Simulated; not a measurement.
Species: Es2+. Configuration: [Rn] 5f9 7p2 (not the ground configuration).

Calculated with a radial shooting solver on a logarithmic mesh with Libxc functionals: scalar-relativistic Kohn-Sham, LDA (Slater exchange, Perdew-Wang correlation), spin-unpolarised, spherical densities, finite nucleus; Fermi nuclear charge, rms radius 5.85 fm (estimated from 0.836 A^(1/3) + 0.57 fm).

Energy parts (hartree):
| part | energy |
|---|---|
| total | -33776.4868 |
| kinetic | 41030.6596 |
| electron-nucleus | -86619.7076 |
| Hartree | 12335.1833 |
| exchange-correlation | -522.6221 |

Orbitals (lengths in bohr, moments of r in powers of bohr; <r^-3> diverges for s and p1/2):
| orbital | occ. | eigenvalue (hartree) | <r^-3> | <r^4> |
|---|---|---|---|---|
| 1s | 2 | -5105.196 | - | 1.315e-07 |
| 2s | 2 | -983.5128 | - | 0.00001732 |
| 2p | 6 | -794.9341 | 65270 | 0.00001708 |
| 3s | 2 | -254.9212 | - | 0.0006091 |
| 3p | 6 | -203.4456 | 16300 | 0.0007711 |
| 3d | 10 | -163.6168 | 1685 | 0.0006018 |
| 4s | 2 | -68.47287 | - | 0.01186 |
| 4p | 6 | -51.70291 | 4457 | 0.01714 |
| 4d | 10 | -36.54610 | 426.0 | 0.02107 |
| 4f | 14 | -21.10981 | 98.03 | 0.02163 |
| 5s | 2 | -16.59691 | - | 0.1934 |
| 5p | 6 | -11.20673 | 1152 | 0.3265 |
| 5d | 10 | -6.02275 | 92.63 | 0.6233 |
| 5f | 9 | -1.28334 | 11.79 | 3.432 |
| 6s | 2 | -3.20896 | - | 4.285 |
| 6p | 6 | -1.89247 | 193.7 | 10.35 |
| 7p | 2 | -0.51795 | 29.58 | 346.8 |

The highest occupied level is 7p at -14.094 eV. Summed over all electrons, <r^2> = 76.86 bohr^2, which gives a Langevin (diamagnetic) susceptibility term of -60.9 x 10^-6 cm^3/mol. The electron density at the nucleus is 1.25e+07 e/bohr^3 (large components only).

Timing: the calculation behind this took 0.18 s of wall time on one thread (processor not recorded).
